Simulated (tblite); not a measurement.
A geometry optimisation, step by step.

C₇H₁₂N₂Si.
Numbering: `[CH3:1][NH:2][Si@@H:3]([CH3:4])[c:5]1[cH:6][cH:7][cH:8][cH:9][n:10]1` (hydrogens: H11, H12, H13 on C1; H14 on N2; H15 on Si3; H16, H17, H18 on C4; H19 on C6; H20 on C7; H21 on C8; H22 on C9)

Computed with GFN2-xTB (tblite), gas phase: L-BFGS steps from a force-field or distance-geometry start until the largest atomic force falls under 0.01 eV/Å. 7 of its 227 geometries are shown.

Step 0: E = -779.1066 eV, largest atomic force 2.734 eV/Å
```
atom  x, y, z in Å  |  force x, y, z in eV/Å
C1     -3.250    0.741    0.142   -1.529   1.167  -0.335
N2     -2.036    0.550   -0.587    1.538  -1.585   0.859
Si3    -0.922   -0.523    0.338   -1.307   1.133  -1.678
C4     -0.948   -2.207   -0.498    0.502  -0.974   0.349
C5      0.771    0.184    0.113    0.536   1.213  -1.171
C6      1.691   -0.141    1.068    1.657  -0.234   1.187
C7      2.998    0.357    0.959   -0.680  -0.537   0.458
C8      3.278    1.158   -0.124    0.781   0.416  -0.330
C9      2.339    1.469   -1.089   -2.245  -1.263   0.917
N10     1.071    0.967   -0.942    1.277   0.437  -0.143
H11    -3.378    1.843    0.323   -0.074  -0.681  -0.036
H12    -3.282    0.246    1.127   -0.194   0.147  -0.632
H13    -4.085    0.421   -0.520    0.078   0.121   0.886
H14    -2.214    0.205   -1.532    0.175   0.348   0.469
H15    -1.272   -0.677    1.737   -0.044   0.115   0.337
H16     0.108   -2.446   -0.758   -0.919  -0.262   0.147
H17    -1.528   -2.165   -1.424    0.142  -0.337   0.378
H18    -1.357   -2.973    0.218    0.451   0.508  -1.110
H19     1.410   -0.778    1.920    0.174   0.351  -0.503
H20     3.765    0.124    1.709   -0.384   0.134  -0.393
H21     4.269    1.556   -0.232    0.369   0.146  -0.018
H22     2.562    2.107   -1.948   -0.305  -0.362   0.363
```

Step 38: E = -779.9155 eV, largest atomic force 0.090 eV/Å
```
atom  x, y, z in Å  |  force x, y, z in eV/Å
C1     -3.375    0.836    0.108    0.018   0.026  -0.024
N2     -2.141    0.373   -0.473    0.059  -0.027   0.033
Si3    -0.960   -0.615    0.277    0.011  -0.016   0.030
C4     -0.845   -2.354   -0.509   -0.003  -0.016  -0.003
C5      0.772    0.155    0.153   -0.019  -0.036  -0.003
C6      1.755   -0.143    1.093   -0.016  -0.037  -0.018
C7      3.025    0.381    0.946   -0.014  -0.021   0.020
C8      3.282    1.186   -0.151    0.032  -0.024   0.006
C9      2.249    1.418   -1.045   -0.021   0.023   0.018
N10     1.031    0.929   -0.898   -0.011  -0.039   0.000
H11    -3.401    1.926    0.150   -0.055   0.068   0.020
H12    -3.462    0.451    1.120   -0.016  -0.026  -0.004
H13    -4.240    0.491   -0.468   -0.011  -0.001  -0.030
H14    -1.909    0.840   -1.335   -0.001  -0.009   0.001
H15    -1.305   -0.718    1.703   -0.021  -0.004   0.001
H16     0.187   -2.642   -0.688   -0.005   0.003   0.006
H17    -1.363   -2.383   -1.463    0.005  -0.005  -0.009
H18    -1.288   -3.119    0.124   -0.018   0.019  -0.006
H19     1.512   -0.791    1.922    0.012   0.022   0.013
H20     3.800    0.159    1.666    0.036   0.019   0.018
H21     4.258    1.613   -0.308    0.065   0.043  -0.037
H22     2.409    2.026   -1.926   -0.027   0.040  -0.028
```

Step 75: E = -780.0075 eV, largest atomic force 0.129 eV/Å
```
atom  x, y, z in Å  |  force x, y, z in eV/Å
C1     -3.304    0.718   -0.109    0.001   0.013   0.000
N2     -1.869    0.635   -0.042    0.014  -0.030   0.093
Si3    -0.915   -0.668    0.532   -0.005   0.021  -0.068
C4     -1.073   -2.306   -0.438    0.003   0.039   0.002
C5      0.827    0.033    0.264   -0.022  -0.010   0.027
C6      1.915   -0.215    1.093   -0.043   0.089   0.055
C7      3.119    0.421    0.842    0.029  -0.040   0.004
C8      3.218    1.259   -0.257    0.008  -0.042  -0.007
C9      2.093    1.415   -1.050   -0.005  -0.052  -0.046
N10     0.938    0.833   -0.796   -0.036   0.001   0.037
H11    -3.614    1.762   -0.045   -0.057   0.031   0.040
H12    -3.734    0.173    0.730    0.023  -0.006  -0.011
H13    -3.716    0.301   -1.035    0.023  -0.054  -0.027
H14    -1.401    1.238   -0.700   -0.032   0.091  -0.085
H15    -1.207   -0.874    1.958    0.022  -0.024   0.020
H16    -0.163   -2.895   -0.377   -0.014  -0.048  -0.025
H17    -1.260   -2.086   -1.486    0.058  -0.051  -0.026
H18    -1.893   -2.925   -0.089   -0.025   0.007   0.058
H19     1.805   -0.871    1.945   -0.017   0.007  -0.067
H20     3.969    0.268    1.492    0.041  -0.020   0.024
H21     4.135    1.773   -0.497    0.035   0.010   0.028
H22     2.118    2.033   -1.938    0.000   0.068  -0.027
```

Step 113: E = -780.0432 eV, largest atomic force 0.049 eV/Å
```
atom  x, y, z in Å  |  force x, y, z in eV/Å
C1     -3.367    0.592   -0.099    0.017   0.037   0.001
N2     -1.931    0.702   -0.029    0.003   0.006  -0.016
Si3    -0.895   -0.565    0.484    0.005   0.024   0.013
C4     -1.098   -2.239   -0.411   -0.003  -0.021  -0.015
C5      0.843    0.131    0.217    0.001   0.001   0.007
C6      1.903   -0.184    1.060   -0.009  -0.018  -0.017
C7      3.151    0.363    0.824    0.000  -0.010   0.016
C8      3.310    1.213   -0.260   -0.010  -0.025   0.009
C9      2.198    1.469   -1.048   -0.005  -0.007   0.005
N10     1.006    0.950   -0.820   -0.019   0.002   0.016
H11    -3.825    1.575    0.026   -0.004  -0.028  -0.028
H12    -3.710   -0.053    0.708    0.016   0.001  -0.012
H13    -3.710    0.163   -1.048   -0.015   0.016   0.005
H14    -1.551    1.358   -0.697   -0.037  -0.020   0.025
H15    -1.137   -0.779    1.922    0.009  -0.003   0.026
H16    -0.293   -2.934   -0.185   -0.033   0.024   0.006
H17    -1.119   -2.101   -1.490    0.022  -0.012   0.004
H18    -2.034   -2.713   -0.126    0.026   0.000  -0.014
H19     1.734   -0.854    1.891    0.025   0.025  -0.014
H20     3.985    0.137    1.475    0.018  -0.003  -0.011
H21     4.265    1.660   -0.488   -0.005   0.009   0.008
H22     2.265    2.127   -1.906   -0.001   0.003  -0.014
```

Step 151: E = -780.0527 eV, largest atomic force 0.021 eV/Å
```
atom  x, y, z in Å  |  force x, y, z in eV/Å
C1     -3.390    0.567   -0.145    0.007   0.000  -0.003
N2     -1.964    0.715    0.006    0.000  -0.004  -0.004
Si3    -0.912   -0.525    0.546    0.000  -0.007  -0.009
C4     -1.048   -2.201   -0.361    0.001   0.005   0.005
C5      0.825    0.169    0.267   -0.002   0.000  -0.001
C6      1.915   -0.212    1.041    0.003  -0.007  -0.002
C7      3.168    0.299    0.757    0.003  -0.002  -0.004
C8      3.299    1.179   -0.306    0.001   0.004   0.000
C9      2.158    1.506   -1.022   -0.003   0.002  -0.002
N10     0.961    1.021   -0.746   -0.005   0.003   0.000
H11    -3.889    1.527    0.002    0.001   0.004   0.001
H12    -3.752   -0.129    0.608    0.004   0.003  -0.001
H13    -3.672    0.180   -1.131    0.001  -0.003   0.000
H14    -1.573    1.408   -0.616   -0.003   0.000  -0.002
H15    -1.160   -0.748    1.982   -0.003   0.004   0.006
H16    -0.393   -2.952    0.071    0.009  -0.008   0.011
H17    -0.782   -2.100   -1.410    0.002   0.002  -0.015
H18    -2.061   -2.587   -0.315   -0.019  -0.001   0.008
H19     1.769   -0.904    1.857   -0.002  -0.003   0.005
H20     4.029    0.019    1.348    0.003  -0.006   0.003
H21     4.258    1.599   -0.572    0.001   0.010   0.000
H22     2.203    2.190   -1.861    0.000   0.004   0.004
```

Step 188: E = -780.0564 eV, largest atomic force 0.018 eV/Å
```
atom  x, y, z in Å  |  force x, y, z in eV/Å
C1     -3.369    0.577   -0.201   -0.007   0.001   0.002
N2     -1.939    0.691   -0.072   -0.003  -0.005   0.008
Si3    -0.907   -0.526    0.546   -0.010  -0.012   0.008
C4     -1.076   -2.248   -0.265    0.012   0.005   0.000
C5      0.832    0.157    0.251   -0.007   0.002  -0.001
C6      1.945   -0.294    0.951   -0.005   0.003   0.006
C7      3.189    0.252    0.687   -0.001   0.007  -0.003
C8      3.288    1.234   -0.285   -0.006   0.009  -0.009
C9      2.126    1.619   -0.937    0.004   0.007  -0.004
N10     0.939    1.103   -0.679    0.003   0.000   0.001
H11    -3.841    1.554   -0.078   -0.003   0.012  -0.005
H12    -3.742   -0.085    0.577    0.007  -0.009   0.002
H13    -3.673    0.167   -1.171    0.001  -0.002  -0.008
H14    -1.534    1.365   -0.705    0.008   0.005   0.000
H15    -1.167   -0.673    1.991    0.008   0.003  -0.005
H16    -0.494   -3.004    0.255   -0.001   0.008  -0.013
H17    -0.747   -2.234   -1.302   -0.004  -0.004   0.017
H18    -2.113   -2.571   -0.255    0.000  -0.010   0.003
H19     1.826   -1.063    1.700   -0.008  -0.008   0.007
H20     4.066   -0.075    1.229    0.001  -0.016  -0.008
H21     4.235    1.690   -0.531    0.000  -0.001   0.007
H22     2.144    2.383   -1.706    0.009   0.003  -0.005
```

Step 226: E = -780.0593 eV, largest atomic force 0.008 eV/Å
```
atom  x, y, z in Å  |  force x, y, z in eV/Å
C1     -3.373    0.556   -0.293    0.001  -0.002  -0.001
N2     -1.950    0.689   -0.114    0.001  -0.001  -0.003
Si3    -0.918   -0.486    0.577    0.002   0.003   0.000
C4     -1.065   -2.246   -0.150   -0.001   0.001  -0.003
C5      0.821    0.188    0.262    0.000  -0.003  -0.003
C6      1.947   -0.360    0.866   -0.004   0.001   0.004
C7      3.197    0.168    0.593   -0.002  -0.004   0.007
C8      3.287    1.237   -0.283    0.002  -0.003   0.003
C9      2.111    1.719   -0.839    0.002   0.001   0.000
N10     0.920    1.215   -0.579    0.002   0.001  -0.001
H11    -3.865    1.525   -0.183    0.002  -0.002   0.003
H12    -3.762   -0.116    0.469   -0.001   0.000   0.000
H13    -3.635    0.147   -1.275    0.001   0.003  -0.002
H14    -1.531    1.384   -0.713    0.000  -0.005   0.003
H15    -1.176   -0.572    2.028   -0.001  -0.002   0.004
H16    -0.416   -2.953    0.359    0.000   0.004   0.002
H17    -0.802   -2.262   -1.205   -0.002  -0.003  -0.002
H18    -2.082   -2.616   -0.061    0.002   0.003   0.001
H19     1.834   -1.191    1.546   -0.002   0.000  -0.004
H20     4.085   -0.244    1.053    0.001   0.000  -0.001
H21     4.239    1.684   -0.528   -0.001   0.003  -0.003
H22     2.125    2.554   -1.530   -0.004   0.004  -0.006
```

Question: Summarise the path.

Answer: The energy falls by 21.97 kcal/mol from step 0 to step 226; nine tenths of that is first reached at step 65. It falls at every step. The largest force goes from 2.734 to 0.008 eV/Å. Among the bonds N2–Si3 changes most, from 1.802 to 1.710 Å; the atoms move by 0.716 Å rms after alignment.

Question: Follow the three bonds and two angles with the largest change from start to end.

Answer: 
```json
{"step": "0", "E above end (kcal/mol)": "21.97", "largest force (eV/Å)": "2.734", "N2–Si3 (Å)": "1.802", "C9–N10 (Å)": "1.372", "Si3–C5 (Å)": "1.849", "C1–N2–Si3 (°)": "110.1", "N2–Si3–C4 (°)": "107.3"}
{"step": "10", "E above end (kcal/mol)": "5.88", "largest force (eV/Å)": "0.348", "N2–Si3 (Å)": "1.718", "C9–N10 (Å)": "1.321", "Si3–C5 (Å)": "1.904", "C1–N2–Si3 (°)": "123.7", "N2–Si3–C4 (°)": "110.9"}
{"step": "20", "E above end (kcal/mol)": "4.13", "largest force (eV/Å)": "0.148", "N2–Si3 (Å)": "1.714", "C9–N10 (Å)": "1.322", "Si3–C5 (Å)": "1.912", "C1–N2–Si3 (°)": "128.2", "N2–Si3–C4 (°)": "109.7"}
{"step": "29", "E above end (kcal/mol)": "3.66", "largest force (eV/Å)": "0.139", "N2–Si3 (Å)": "1.715", "C9–N10 (Å)": "1.321", "Si3–C5 (Å)": "1.908", "C1–N2–Si3 (°)": "127.5", "N2–Si3–C4 (°)": "109.7"}
{"step": "39", "E above end (kcal/mol)": "3.29", "largest force (eV/Å)": "0.081", "N2–Si3 (Å)": "1.712", "C9–N10 (Å)": "1.321", "Si3–C5 (Å)": "1.898", "C1–N2–Si3 (°)": "127.0", "N2–Si3–C4 (°)": "113.0"}
{"step": "49", "E above end (kcal/mol)": "3.01", "largest force (eV/Å)": "0.059", "N2–Si3 (Å)": "1.712", "C9–N10 (Å)": "1.320", "Si3–C5 (Å)": "1.897", "C1–N2–Si3 (°)": "127.8", "N2–Si3–C4 (°)": "117.5"}
{"step": "59", "E above end (kcal/mol)": "2.64", "largest force (eV/Å)": "0.115", "N2–Si3 (Å)": "1.716", "C9–N10 (Å)": "1.319", "Si3–C5 (Å)": "1.895", "C1–N2–Si3 (°)": "128.9", "N2–Si3–C4 (°)": "119.3"}
{"step": "69", "E above end (kcal/mol)": "1.79", "largest force (eV/Å)": "0.141", "N2–Si3 (Å)": "1.713", "C9–N10 (Å)": "1.320", "Si3–C5 (Å)": "1.898", "C1–N2–Si3 (°)": "129.3", "N2–Si3–C4 (°)": "118.2"}
{"step": "79", "E above end (kcal/mol)": "1.06", "largest force (eV/Å)": "0.088", "N2–Si3 (Å)": "1.714", "C9–N10 (Å)": "1.319", "Si3–C5 (Å)": "1.895", "C1–N2–Si3 (°)": "127.5", "N2–Si3–C4 (°)": "116.2"}
{"step": "88", "E above end (kcal/mol)": "0.72", "largest force (eV/Å)": "0.074", "N2–Si3 (Å)": "1.717", "C9–N10 (Å)": "1.319", "Si3–C5 (Å)": "1.890", "C1–N2–Si3 (°)": "125.0", "N2–Si3–C4 (°)": "115.3"}
{"step": "98", "E above end (kcal/mol)": "0.54", "largest force (eV/Å)": "0.043", "N2–Si3 (Å)": "1.716", "C9–N10 (Å)": "1.320", "Si3–C5 (Å)": "1.893", "C1–N2–Si3 (°)": "123.8", "N2–Si3–C4 (°)": "115.5"}
{"step": "108", "E above end (kcal/mol)": "0.43", "largest force (eV/Å)": "0.061", "N2–Si3 (Å)": "1.714", "C9–N10 (Å)": "1.320", "Si3–C5 (Å)": "1.890", "C1–N2–Si3 (°)": "124.0", "N2–Si3–C4 (°)": "115.7"}
{"step": "118", "E above end (kcal/mol)": "0.32", "largest force (eV/Å)": "0.044", "N2–Si3 (Å)": "1.715", "C9–N10 (Å)": "1.321", "Si3–C5 (Å)": "1.891", "C1–N2–Si3 (°)": "123.6", "N2–Si3–C4 (°)": "115.7"}
{"step": "128", "E above end (kcal/mol)": "0.24", "largest force (eV/Å)": "0.062", "N2–Si3 (Å)": "1.715", "C9–N10 (Å)": "1.320", "Si3–C5 (Å)": "1.889", "C1–N2–Si3 (°)": "123.9", "N2–Si3–C4 (°)": "116.3"}
{"step": "138", "E above end (kcal/mol)": "0.18", "largest force (eV/Å)": "0.025", "N2–Si3 (Å)": "1.714", "C9–N10 (Å)": "1.320", "Si3–C5 (Å)": "1.891", "C1–N2–Si3 (°)": "123.9", "N2–Si3–C4 (°)": "116.4"}
{"step": "147", "E above end (kcal/mol)": "0.16", "largest force (eV/Å)": "0.024", "N2–Si3 (Å)": "1.714", "C9–N10 (Å)": "1.320", "Si3–C5 (Å)": "1.892", "C1–N2–Si3 (°)": "124.3", "N2–Si3–C4 (°)": "116.2"}
{"step": "157", "E above end (kcal/mol)": "0.15", "largest force (eV/Å)": "0.014", "N2–Si3 (Å)": "1.714", "C9–N10 (Å)": "1.320", "Si3–C5 (Å)": "1.891", "C1–N2–Si3 (°)": "124.6", "N2–Si3–C4 (°)": "116.1"}
{"step": "167", "E above end (kcal/mol)": "0.13", "largest force (eV/Å)": "0.030", "N2–Si3 (Å)": "1.714", "C9–N10 (Å)": "1.320", "Si3–C5 (Å)": "1.891", "C1–N2–Si3 (°)": "124.5", "N2–Si3–C4 (°)": "116.0"}
{"step": "177", "E above end (kcal/mol)": "0.10", "largest force (eV/Å)": "0.020", "N2–Si3 (Å)": "1.713", "C9–N10 (Å)": "1.320", "Si3–C5 (Å)": "1.891", "C1–N2–Si3 (°)": "124.5", "N2–Si3–C4 (°)": "115.5"}
{"step": "187", "E above end (kcal/mol)": "0.07", "largest force (eV/Å)": "0.019", "N2–Si3 (Å)": "1.712", "C9–N10 (Å)": "1.320", "Si3–C5 (Å)": "1.891", "C1–N2–Si3 (°)": "125.1", "N2–Si3–C4 (°)": "115.7"}
{"step": "197", "E above end (kcal/mol)": "0.06", "largest force (eV/Å)": "0.012", "N2–Si3 (Å)": "1.712", "C9–N10 (Å)": "1.320", "Si3–C5 (Å)": "1.891", "C1–N2–Si3 (°)": "125.3", "N2–Si3–C4 (°)": "116.2"}
{"step": "206", "E above end (kcal/mol)": "0.05", "largest force (eV/Å)": "0.014", "N2–Si3 (Å)": "1.711", "C9–N10 (Å)": "1.320", "Si3–C5 (Å)": "1.891", "C1–N2–Si3 (°)": "125.5", "N2–Si3–C4 (°)": "116.1"}
{"step": "216", "E above end (kcal/mol)": "0.03", "largest force (eV/Å)": "0.033", "N2–Si3 (Å)": "1.711", "C9–N10 (Å)": "1.320", "Si3–C5 (Å)": "1.891", "C1–N2–Si3 (°)": "125.5", "N2–Si3–C4 (°)": "115.9"}
{"step": "226", "E above end (kcal/mol)": "0.00", "largest force (eV/Å)": "0.008", "N2–Si3 (Å)": "1.710", "C9–N10 (Å)": "1.320", "Si3–C5 (Å)": "1.891", "C1–N2–Si3 (°)": "125.7", "N2–Si3–C4 (°)": "115.7"}
```

What follows is the cost of the whole relaxation. Hardware: one thread of an Arm Neoverse V1, shared host. Cost: 2.4 s.
